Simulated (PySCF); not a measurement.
Several orderings of computed values.

Each SMILES stands for a single optimised conformer of the isolated species, non-relativistic unless stated. Electronic properties by PySCF.

Dipoles, sizes and rotational constants follow the conformer. The torsions of the flexible species, by atom-mapped SMILES:
- `[CH:1]#[C:2][C@@H:3]([CH3:4])[Si@H:5]([C:6]#[N:7])[SiH2:8][PH2:9]`: C2–C3–Si5–C6 -179°, C3–Si5–Si8–P9 166°, H–P9–Si8–Si5 47°, H–P9–Si8–Si5 -46°
- `[CH2:1]=[C:2]([CH3:3])[Si@@H:4]([C:5]#[N:6])[CH2:7][CH:8]([Cl:9])[Cl:10]`: C1–C2–Si4–C5 -129°, C2–Si4–C7–C8 -159°, Si4–C7–C8–Cl9 -55°
- `[N:1]#[C:2]/[CH:3]=[C:4](/[CH2:5][C:6]#[N:7])[CH2:8][SiH2:9][F:10]`: C3–C4–C5–C6 116°, C3–C4–C8–Si9 90°, C4–C8–Si9–F10 58°
- `[N:1]#[C:2][CH2:3]/[C:4]([SiH2:5][F:6])=[C:7](\[SiH3:8])[C:9]#[N:10]`: C2–C3–C4–Si5 -95°, C3–C4–Si5–F6 -13°
- `[CH3:1][Si@:2]1([NH2:3])[CH:4]=[CH:5][C:6]([C:7]#[N:8])=[C:9]1[F:10]`: H–N3–Si2–C1 38°, H–N3–Si2–C1 -179°
- `[H]/[N:5]=[C:4](/[CH2:3][N:2]=[CH2:1])[CH:6][CH2+:7]`: C1–N2–C3–C4 0°, N2–C3–C4–N5 0°, C3–C4–C6–C7 178°
- `[CH3:1][C@H:2]([F:3])/[C:4]([C:5]#[N:6])=[C:7](/[SiH3:8])[C:9]#[N:10]`: C1–C2–C4–C5 62°

The conformers of `C[Si@@H]1O[Si@](Cl)(OC=O)[SiH2][SiH2]1` and `C/C(=C/F)S[SiH]1SCCS1` aren't listed.

Question: Rank by HOMO energy, highest first (PBE0/pcSseg-1 at GFN2-xTB geometries).
A. `N#CC/C([SiH2]F)=C(\[SiH3])C#N`
B. `[Si@@H]([C@@H](C#C)C)(C#N)[SiH2]P`
C. `C/C(=C/F)S[SiH]1SCCS1`
D. `C=C(C)[Si@@H](C#N)CC(Cl)Cl`
E. `O=CO[Si@@]1([SiH2][SiH2][Si@H](C)O1)Cl`
F. `C(/C#N)=C(\CC#N)C[SiH2]F`
G. `C[SiH2]C#Cc1nc[nH]c1F`

Answer: G (-6.54 eV), C (-6.73 eV), B (-7.58 eV), E (-7.91 eV), F (-8.13 eV), D (-8.23 eV), A (-8.64 eV).

By how much do the two ends of that ranking differ?

By 2.10 eV, between `C[SiH2]C#Cc1nc[nH]c1F` and `N#CC/C([SiH2]F)=C(\[SiH3])C#N`.

Question: Rank by smallest rotational constant, highest first (GFN2-xTB).
A. `C#C[C@@H](C)[Si@H](C#N)[SiH2]P`
B. `C(/[SiH2]F)(=C(/C#N)[SiH3])CC#N`
C. `C[Si@]1(N)C=CC(C#N)=C1F`
D. `N#C/C=C(/CC#N)C[SiH2]F`
E. `[H]/N=C(\[CH][CH2+])CN=C` [radical]

Answer: E (1.342 GHz), C (0.680 GHz), D (0.582 GHz), B (0.521 GHz), A (0.424 GHz).

Question: Rank by dipole moment, lowest first (PBE0/pcSseg-1 at GFN2-xTB geometries).
A. `C#C[C@@H](C)[Si@H](C#N)[SiH2]P`
B. `C[Si@]1(N)C=CC(C#N)=C1F`
C. `C[C@H](F)/C(C#N)=C(/[SiH3])C#N`
D. `N#CC/C([SiH2]F)=C(\[SiH3])C#N`
E. `Fc1c(nc[nH]1)C#C[SiH2]C`
F. `C=C(C)[Si@@H](C#N)CC(Cl)Cl`
G. `N#C/C=C(/CC#N)C[SiH2]F`

Answer: C (1.86 D), G (2.65 D), A (3.12 D), D (3.34 D), E (3.64 D), F (4.30 D), B (5.76 D).

Question: Rank by HOMO–LUMO gap, lowest first (PBE0/pcSseg-1 at GFN2-xTB geometries).
A. `C1S[SiH](SC1)S/C(=C\F)C`
B. `C=C(C)[Si@@H](C#N)CC(Cl)Cl`
C. `C([SiH2]F)/C(=C\C#N)CC#N`
D. `C[C@H](F)/C(C#N)=C(/[SiH3])C#N`

Answer: D (5.57 eV), C (6.17 eV), A (6.36 eV), B (7.28 eV).

Run times: 10 timed runs behind this (inputs of 15 to 19 atoms) needed 54 s to 1.9 min of wall time each (median 80 s), on one thread of various Arm Neoverse processors. The hosts were shared, so the times are rough.
